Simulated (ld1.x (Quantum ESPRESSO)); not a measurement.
## An all-electron radial function and its pseudo partner (Fm)

Columns: radius, all-electron u(r) and pseudo u(r) of the 6d shell (level -6.53 eV) of fermium in the configuration [Xe] 4f14 5d10 5f12 6s2 6p6 6d0 7s1 7p0; LDA (PZ), scalar-relativistic, TM scheme, ld1.x (Quantum ESPRESSO) 7.5.

```json
{"r (bohr)": "0.118", "all-electron": "0.0539", "pseudo": "-0.0005"}
{"r (bohr)": "0.235", "all-electron": "-0.1587", "pseudo": "-0.0042"}
{"r (bohr)": "0.353", "all-electron": "-0.0169", "pseudo": "-0.0139"}
{"r (bohr)": "0.470", "all-electron": "0.1739", "pseudo": "-0.0317"}
{"r (bohr)": "0.588", "all-electron": "0.2439", "pseudo": "-0.0593"}
{"r (bohr)": "0.705", "all-electron": "0.1995", "pseudo": "-0.0968"}
{"r (bohr)": "0.822", "all-electron": "0.0936", "pseudo": "-0.1435"}
{"r (bohr)": "0.940", "all-electron": "-0.0337", "pseudo": "-0.1984"}
{"r (bohr)": "1.058", "all-electron": "-0.1574", "pseudo": "-0.2586"}
{"r (bohr)": "1.175", "all-electron": "-0.2657", "pseudo": "-0.3204"}
{"r (bohr)": "1.292", "all-electron": "-0.3562", "pseudo": "-0.3809"}
{"r (bohr)": "1.410", "all-electron": "-0.4296", "pseudo": "-0.4377"}
{"r (bohr)": "1.528", "all-electron": "-0.4868", "pseudo": "-0.4874"}
{"r (bohr)": "1.645", "all-electron": "-0.5297", "pseudo": "-0.5281"}
{"r (bohr)": "1.763", "all-electron": "-0.5614", "pseudo": "-0.5599"}
{"r (bohr)": "1.880", "all-electron": "-0.5832", "pseudo": "-0.5825"}
{"r (bohr)": "1.998", "all-electron": "-0.5973", "pseudo": "-0.5970"}
{"r (bohr)": "2.115", "all-electron": "-0.6048", "pseudo": "-0.6048"}
{"r (bohr)": "2.232", "all-electron": "-0.6071", "pseudo": "-0.6071"}
{"r (bohr)": "2.350", "all-electron": "-0.6051", "pseudo": "-0.6051"}
{"r (bohr)": "2.468", "all-electron": "-0.5997", "pseudo": "-0.5997"}
{"r (bohr)": "2.585", "all-electron": "-0.5915", "pseudo": "-0.5915"}
{"r (bohr)": "2.702", "all-electron": "-0.5811", "pseudo": "-0.5811"}
{"r (bohr)": "2.820", "all-electron": "-0.5688", "pseudo": "-0.5688"}
{"r (bohr)": "2.938", "all-electron": "-0.5551", "pseudo": "-0.5551"}
{"r (bohr)": "3.055", "all-electron": "-0.5404", "pseudo": "-0.5404"}
```

Question: How many radial nodes do the two functions have?

Answer: The all-electron 6d function has n − l − 1 = 3; the pseudo-wave has 0, since the states of the same l below it are removed with the core.

Question: At about which radius was the pseudo-wave matched?

Answer: 2.35 bohr. The columns agree to 0.0005 from 2.00 bohr on; several derivatives are matched, so the curves merge somewhat inside the radius.

Question: Is the pseudo-wave norm-conserving?

Answer: Yes: the TM scheme keeps the norm inside the radius equal to the all-electron one, which fixes the energy derivative of the logarithmic derivative at the level.

Run time: the run behind this needed 2.5 s of wall time on one thread (processor not recorded).
